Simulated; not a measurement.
The same molecule with X = Mg, Zn, Cd. PBE0-D4/def2-TZVP geometries, multiplicity 1.

Elements past krypton have def2 core potentials. Outer-core shells of Br, Cd, Mg are correlated without core-valence functions. Scalar relativity is left out up to krypton. Spin–orbit coupling is left out.

```
 X       molecule  vertical ionisation energy (CCSD(T)/def2-TZVPP) / eV  mean X–Br bond length / Å  mean X–F bond length / Å  HOMO–LUMO gap (ωB97M-V/def2-TZVPP) / eV  HOMO energy (ωB97M-V/def2-TZVPP) / eV  size of the dipole moment (B3LYP/def2-TZVPP) / D
Mg  `[F][Mg][Br]`                                                 11.05                      2.318                     1.745                                    10.28                                 -10.75                                              0.30
Cd  `[F][Cd][Br]`                                                 11.03                      2.384                     1.934                                    10.37                                 -10.86                                              0.95
```

**Question.** Give the row for X = Zn, `[F][Zn][Br]`. (Estimate.)

**Answer.** The calculation gave: 
```tsv
X	molecule	vertical ionisation energy (CCSD(T)/def2-TZVPP) / eV	mean X–Br bond length / Å	mean X–F bond length / Å	HOMO–LUMO gap (ωB97M-V/def2-TZVPP) / eV	HOMO energy (ωB97M-V/def2-TZVPP) / eV	size of the dipole moment (B3LYP/def2-TZVPP) / D
Zn	`[F][Zn][Br]`	11.36	2.210	1.742	11.03	-11.10	1.01
```

From Mg to Cd the vertical ionisation energy (CCSD(T)/def2-TZVPP) isn't monotonic: highest at Zn, lowest at Cd; the mean X–Br bond length isn't monotonic: highest at Cd, lowest at Zn; the mean X–F bond length isn't monotonic: highest at Cd, lowest at Zn; the HOMO–LUMO gap (ωB97M-V/def2-TZVPP) isn't monotonic: highest at Zn, lowest at Mg; the HOMO energy (ωB97M-V/def2-TZVPP) isn't monotonic: highest at Mg, lowest at Zn. Bonds lengthen as the atom grows down the group. Dipoles are sizes alone, and their direction can turn along the series.

B3LYP here is the variant with VWN-RPA as its local correlation; programs differ in this.

Wall-clock times of runs on species here (3 atoms): PBE0-D4/def2-TZVPP single point (3 runs), 0.9 to 2 s each; B97M-V/def2-TZVPP single point (3 runs), 2.4 to 3.7 s each; wB97M-V/def2-TZVPP single point (3 runs), 3.3 to 7 s each; PBE0-D4/def2-TZVP relaxation (3 runs), 4.2 to 14 s each; CCSD(T)/def2-TZVPP single point (2 runs), 8 to 10 s each; PBE0-D4/def2-TZVP vibrational analysis (3 runs), 14 to 51 s each. They ran on 2 to 4 threads of Arm Neoverse V1 or Arm Neoverse V2 (where recorded). Some hosts were shared, so the times are rough. The program was a development build.
